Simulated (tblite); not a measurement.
Record of a relaxation.

Compound: C6H7O3PS.
SMILES with atom numbers: `[CH3:1][O:2][C:3](=[O:4])[c:5]1[o:6][cH:7][p:8][c:9]1[S:10][CH3:11]` (hydrogens: H12, H13, H14 on C1; H15 on C7; H16, H17, H18 on C11)

Computed with GFN2-xTB (tblite), gas phase: L-BFGS steps from a force-field or distance-geometry start until the largest atomic force falls under 0.01 eV/Å. 10 of its 55 geometries are shown.

Step 0: E = -933.7439 eV, largest atomic force 4.896 eV/Å
```
atom  x, y, z in Å  |  force x, y, z in eV/Å
C1     -3.636   -0.798   -0.317    0.128  -0.058   1.126
O2     -2.633    0.214   -0.169    1.805  -0.811   0.042
C3     -1.323   -0.266   -0.038   -0.500  -1.403  -0.240
O4     -1.040   -1.473   -0.076   -0.681   2.257   0.099
C5     -0.246    0.737    0.130   -0.129  -3.254  -0.202
O6     -0.468    1.989    0.154   -3.156   2.420  -0.206
C7      0.481    2.825    0.294    4.855  -0.329   0.543
P8      2.151    1.920    0.439   -4.198  -0.472  -0.507
C9      1.063    0.336    0.245    3.382   1.201   0.463
S10     1.751   -1.317    0.246   -1.602   0.525  -0.165
C11     3.554   -1.236    0.438    0.278   0.540   0.110
H12    -4.198   -0.837    0.657    0.241   0.079  -0.868
H13    -4.297   -0.522   -1.144    0.248  -0.134   0.196
H14    -3.137   -1.779   -0.438   -0.311   0.443  -0.244
H15     0.339    3.926    0.336   -0.149  -1.259  -0.095
H16     3.764   -0.768    1.420    0.132  -0.189  -0.681
H17     3.960   -0.655   -0.416   -0.026  -0.405   0.712
H18     3.906   -2.290    0.432   -0.318   0.847  -0.084
```

Step 6: E = -934.9436 eV, largest atomic force 0.353 eV/Å
```
atom  x, y, z in Å  |  force x, y, z in eV/Å
C1     -3.591   -0.782   -0.282   -0.004  -0.005   0.019
O2     -2.553    0.192   -0.163    0.075  -0.066   0.040
C3     -1.300   -0.293   -0.045   -0.192  -0.139   0.006
O4     -1.048   -1.477   -0.070    0.252  -0.121   0.023
C5     -0.249    0.706    0.119   -0.021  -0.275  -0.023
O6     -0.532    2.014    0.151   -0.183  -0.042  -0.039
C7      0.558    2.742    0.302    0.201  -0.057   0.024
P8      2.051    1.903    0.425   -0.024  -0.095   0.002
C9      1.102    0.400    0.256    0.136  -0.093  -0.013
S10     1.663   -1.252    0.238   -0.015  -0.156  -0.007
C11     3.495   -1.198    0.439    0.033   0.165   0.005
H12    -4.189   -0.815    0.631    0.155   0.111   0.073
H13    -4.246   -0.521   -1.110    0.098   0.212  -0.103
H14    -3.159   -1.767   -0.464    0.083  -0.023   0.023
H15     0.387    3.799    0.333    0.048   0.242   0.018
H16     3.777   -0.758    1.390   -0.155   0.142   0.038
H17     3.966   -0.662   -0.378   -0.138   0.162  -0.060
H18     3.860   -2.224    0.421   -0.350   0.039  -0.026
```

Step 12: E = -935.0215 eV, largest atomic force 0.192 eV/Å
```
atom  x, y, z in Å  |  force x, y, z in eV/Å
C1     -3.571   -0.777   -0.281    0.069   0.033   0.030
O2     -2.511    0.160   -0.149    0.081   0.053  -0.002
C3     -1.274   -0.342   -0.039    0.008   0.071  -0.004
O4     -0.998   -1.522   -0.064    0.000  -0.038   0.005
C5     -0.247    0.676    0.114    0.016  -0.039   0.008
O6     -0.535    1.987    0.145   -0.068   0.030  -0.007
C7      0.562    2.715    0.303    0.114  -0.061  -0.003
P8      2.048    1.867    0.426    0.120  -0.016   0.011
C9      1.098    0.371    0.248    0.071   0.009   0.016
S10     1.639   -1.272    0.234   -0.073  -0.049  -0.018
C11     3.453   -1.144    0.437   -0.072  -0.022  -0.012
H12    -4.147   -0.776    0.647   -0.040  -0.030  -0.053
H13    -4.194   -0.458   -1.117   -0.006  -0.011   0.038
H14    -3.151   -1.767   -0.464   -0.073  -0.047  -0.008
H15     0.426    3.782    0.337   -0.073   0.011  -0.003
H16     3.725   -0.702    1.391   -0.128   0.039  -0.045
H17     3.917   -0.606   -0.385   -0.135   0.042   0.018
H18     3.752   -2.188    0.411    0.188   0.027   0.028
```

Step 18: E = -935.0514 eV, largest atomic force 0.131 eV/Å
```
atom  x, y, z in Å  |  force x, y, z in eV/Å
C1     -3.551   -0.768   -0.278   -0.075  -0.021  -0.016
O2     -2.481    0.155   -0.143   -0.026  -0.055   0.012
C3     -1.251   -0.355   -0.036    0.053   0.015   0.012
O4     -0.977   -1.538   -0.058   -0.064   0.039  -0.004
C5     -0.225    0.661    0.116    0.009   0.063  -0.001
O6     -0.511    1.972    0.145    0.049  -0.005   0.010
C7      0.592    2.697    0.301   -0.052  -0.015   0.006
P8      2.078    1.844    0.428   -0.054  -0.037  -0.014
C9      1.117    0.350    0.250   -0.051  -0.053  -0.009
S10     1.603   -1.310    0.224    0.068   0.000   0.010
C11     3.407   -1.134    0.431   -0.004   0.032   0.008
H12    -4.139   -0.766    0.639   -0.013   0.019   0.059
H13    -4.168   -0.430   -1.108   -0.035  -0.009  -0.053
H14    -3.172   -1.775   -0.465    0.054   0.046  -0.019
H15     0.422    3.763    0.337    0.107  -0.076   0.000
H16     3.631   -0.655    1.379   -0.024   0.006   0.031
H17     3.823   -0.557   -0.389   -0.011  -0.010  -0.029
H18     3.794   -2.149    0.420    0.068   0.060  -0.002
```

Step 24: E = -935.0611 eV, largest atomic force 0.127 eV/Å
```
atom  x, y, z in Å  |  force x, y, z in eV/Å
C1     -3.560   -0.764   -0.279    0.007   0.002  -0.008
O2     -2.484    0.155   -0.137   -0.086   0.038  -0.027
C3     -1.255   -0.356   -0.033   -0.108  -0.032  -0.007
O4     -0.989   -1.540   -0.057    0.005   0.016  -0.003
C5     -0.228    0.656    0.116   -0.015  -0.078   0.001
O6     -0.506    1.969    0.148    0.105  -0.069   0.015
C7      0.606    2.677    0.305    0.046   0.013  -0.008
P8      2.083    1.810    0.424    0.014  -0.003   0.002
C9      1.110    0.326    0.246   -0.013  -0.014   0.000
S10     1.604   -1.334    0.223   -0.038   0.013  -0.006
C11     3.401   -1.115    0.432   -0.001   0.009  -0.008
H12    -4.143   -0.761    0.645    0.005  -0.026  -0.061
H13    -4.176   -0.431   -1.115    0.020   0.002   0.057
H14    -3.165   -1.764   -0.472   -0.032   0.005   0.027
H15     0.469    3.744    0.338    0.018   0.013   0.006
H16     3.592   -0.628    1.384    0.056   0.050  -0.035
H17     3.788   -0.534   -0.399    0.041   0.067   0.043
H18     3.842   -2.106    0.425   -0.024  -0.005   0.014
```

Step 30: E = -935.0679 eV, largest atomic force 0.046 eV/Å
```
atom  x, y, z in Å  |  force x, y, z in eV/Å
C1     -3.571   -0.763   -0.281   -0.006   0.011   0.006
O2     -2.503    0.163   -0.141    0.018   0.004   0.009
C3     -1.275   -0.354   -0.033    0.005   0.000  -0.006
O4     -1.016   -1.540   -0.060    0.006  -0.018   0.004
C5     -0.232    0.644    0.119   -0.001   0.004   0.002
O6     -0.488    1.960    0.153   -0.037   0.026  -0.007
C7      0.631    2.659    0.304    0.024  -0.021   0.004
P8      2.095    1.775    0.421    0.032  -0.007  -0.002
C9      1.102    0.303    0.245    0.019   0.016   0.009
S10     1.608   -1.349    0.222    0.021  -0.008   0.001
C11     3.402   -1.094    0.432    0.031   0.019   0.009
H12    -4.155   -0.768    0.639   -0.020   0.000   0.006
H13    -4.189   -0.431   -1.114   -0.019  -0.004  -0.011
H14    -3.168   -1.760   -0.471   -0.035  -0.012  -0.015
H15     0.509    3.729    0.341   -0.014  -0.010  -0.001
H16     3.591   -0.593    1.377   -0.007   0.002   0.024
H17     3.786   -0.498   -0.391   -0.002  -0.009  -0.023
H18     3.863   -2.076    0.432   -0.013   0.007  -0.009
```

Step 36: E = -935.0686 eV, largest atomic force 0.020 eV/Å
```
atom  x, y, z in Å  |  force x, y, z in eV/Å
C1     -3.575   -0.761   -0.282   -0.006  -0.003  -0.002
O2     -2.504    0.162   -0.140    0.007  -0.009   0.001
C3     -1.276   -0.356   -0.033    0.007  -0.003   0.005
O4     -1.016   -1.542   -0.059    0.000  -0.007   0.000
C5     -0.232    0.642    0.119    0.002   0.000   0.000
O6     -0.484    1.960    0.153   -0.016   0.002   0.000
C7      0.636    2.655    0.305   -0.009   0.000  -0.002
P8      2.101    1.770    0.420   -0.005   0.001   0.001
C9      1.103    0.302    0.246    0.005  -0.002  -0.004
S10     1.613   -1.349    0.223   -0.001  -0.010   0.003
C11     3.406   -1.088    0.433   -0.003  -0.006  -0.003
H12    -4.161   -0.768    0.639   -0.006   0.011   0.004
H13    -4.194   -0.430   -1.114   -0.006   0.019  -0.003
H14    -3.179   -1.760   -0.474   -0.007  -0.008  -0.004
H15     0.512    3.724    0.341    0.004   0.007   0.000
H16     3.591   -0.588    1.381    0.010  -0.001  -0.014
H17     3.786   -0.495   -0.394    0.007   0.002   0.012
H18     3.864   -2.071    0.431    0.015   0.006   0.006
```

Step 42: E = -935.0691 eV, largest atomic force 0.024 eV/Å
```
atom  x, y, z in Å  |  force x, y, z in eV/Å
C1     -3.580   -0.760   -0.283    0.002   0.006  -0.001
O2     -2.503    0.156   -0.139   -0.003   0.002  -0.004
C3     -1.275   -0.362   -0.032    0.001  -0.001   0.000
O4     -1.014   -1.547   -0.058   -0.009   0.005   0.000
C5     -0.231    0.639    0.120    0.001  -0.005  -0.001
O6     -0.486    1.957    0.153    0.016  -0.018   0.002
C7      0.635    2.653    0.304   -0.010   0.000   0.000
P8      2.100    1.770    0.419   -0.011  -0.005  -0.003
C9      1.105    0.300    0.245   -0.008  -0.007   0.003
S10     1.617   -1.352    0.224    0.010   0.014   0.000
C11     3.410   -1.086    0.433    0.004   0.000   0.001
H12    -4.166   -0.762    0.638    0.006  -0.002  -0.001
H13    -4.197   -0.419   -1.113    0.010   0.008   0.003
H14    -3.194   -1.762   -0.478    0.000   0.013   0.004
H15     0.514    3.723    0.341   -0.012  -0.008  -0.003
H16     3.596   -0.584    1.379    0.001   0.003   0.003
H17     3.790   -0.492   -0.393   -0.002   0.000  -0.004
H18     3.872   -2.067    0.433    0.006  -0.004   0.000
```

Step 48: E = -935.0696 eV, largest atomic force 0.042 eV/Å
```
atom  x, y, z in Å  |  force x, y, z in eV/Å
C1     -3.585   -0.751   -0.284    0.002   0.006   0.001
O2     -2.500    0.156   -0.139    0.002   0.008   0.015
C3     -1.276   -0.370   -0.031   -0.010  -0.009  -0.009
O4     -1.021   -1.556   -0.057   -0.004  -0.018   0.003
C5     -0.230    0.628    0.120    0.000  -0.006   0.010
O6     -0.488    1.945    0.154   -0.022   0.013  -0.005
C7      0.629    2.646    0.303    0.011  -0.008  -0.001
P8      2.096    1.766    0.417    0.019   0.025   0.007
C9      1.106    0.293    0.247    0.017   0.006  -0.005
S10     1.628   -1.354    0.226   -0.018  -0.038   0.002
C11     3.420   -1.082    0.435    0.002   0.006  -0.002
H12    -4.170   -0.754    0.638    0.000   0.015  -0.002
H13    -4.197   -0.399   -1.113   -0.017  -0.010   0.000
H14    -3.209   -1.757   -0.483    0.016   0.006  -0.013
H15     0.504    3.716    0.338   -0.011  -0.007  -0.001
H16     3.603   -0.576    1.379    0.005   0.003   0.005
H17     3.794   -0.487   -0.394    0.014   0.004  -0.006
H18     3.888   -2.060    0.436   -0.005   0.003   0.000
```

Step 54: E = -935.0700 eV, largest atomic force 0.009 eV/Å
```
atom  x, y, z in Å  |  force x, y, z in eV/Å
C1     -3.588   -0.742   -0.285    0.001   0.001   0.001
O2     -2.498    0.157   -0.137    0.003   0.002  -0.003
C3     -1.277   -0.378   -0.030    0.001   0.000   0.007
O4     -1.030   -1.565   -0.056    0.002   0.000  -0.002
C5     -0.228    0.618    0.122    0.001  -0.001  -0.003
O6     -0.492    1.934    0.153   -0.004  -0.001   0.000
C7      0.623    2.639    0.301   -0.001  -0.001  -0.001
P8      2.094    1.767    0.416   -0.001  -0.005   0.000
C9      1.109    0.288    0.247    0.002   0.001   0.003
S10     1.637   -1.358    0.229    0.007   0.005   0.002
C11     3.428   -1.077    0.435    0.001  -0.002  -0.001
H12    -4.172   -0.743    0.637   -0.003  -0.001   0.001
H13    -4.200   -0.384   -1.111   -0.003   0.000   0.000
H14    -3.217   -1.748   -0.489    0.001   0.000  -0.002
H15     0.491    3.708    0.335    0.000   0.003   0.000
H16     3.611   -0.570    1.379   -0.004   0.000  -0.006
H17     3.801   -0.484   -0.395   -0.003  -0.002   0.004
H18     3.898   -2.055    0.438   -0.001   0.001   0.000
```

**Question.** Summarise the path.

**Answer.** The energy falls by 30.58 kcal/mol from step 0 to step 54; nine tenths of that is first reached at step 6. It falls at every step. The largest force goes from 4.896 to 0.009 eV/Å. Among the bonds C7–P8 changes most, from 1.905 to 1.715 Å; the atoms move by 0.168 Å rms after alignment.

**Question.** Follow the three bonds and two angles with the largest change from start to end.

**Answer.** 
```tsv
step	E above end (kcal/mol)	largest force (eV/Å)	C7–P8 (Å)	P8–C9 (Å)	C5–O6 (Å)	C9–S10–C11 (°)	C5–O6–C7 (°)
0	30.58	4.896	1.905	1.932	1.272	109.9	121.3
2	7.82	2.058	1.710	1.796	1.370	106.7	112.8
5	3.54	0.575	1.717	1.785	1.336	107.0	112.6
7	2.59	0.322	1.715	1.783	1.342	106.5	110.8
9	1.73	0.484	1.715	1.781	1.348	105.2	110.3
12	1.12	0.192	1.715	1.781	1.342	104.1	111.2
14	0.85	0.242	1.717	1.782	1.341	103.1	111.1
16	0.56	0.161	1.719	1.784	1.342	101.3	110.8
19	0.39	0.095	1.717	1.786	1.341	100.4	111.1
21	0.32	0.088	1.716	1.786	1.340	100.2	111.0
23	0.25	0.120	1.717	1.784	1.341	99.8	110.7
26	0.13	0.114	1.716	1.783	1.344	99.2	110.7
28	0.08	0.071	1.715	1.784	1.343	99.0	111.1
31	0.04	0.041	1.715	1.784	1.342	98.7	110.9
33	0.04	0.041	1.715	1.784	1.343	98.7	110.8
35	0.03	0.017	1.715	1.784	1.342	98.7	110.9
38	0.03	0.047	1.715	1.784	1.342	98.7	111.1
40	0.02	0.019	1.715	1.784	1.343	98.6	111.0
42	0.02	0.024	1.715	1.784	1.343	98.7	110.9
45	0.02	0.022	1.714	1.784	1.343	98.8	111.0
47	0.01	0.036	1.715	1.783	1.342	98.8	111.0
49	0.01	0.032	1.715	1.783	1.342	98.8	111.0
52	0.00	0.021	1.715	1.785	1.343	98.7	111.0
54	0.00	0.009	1.715	1.784	1.342	98.7	111.0
```
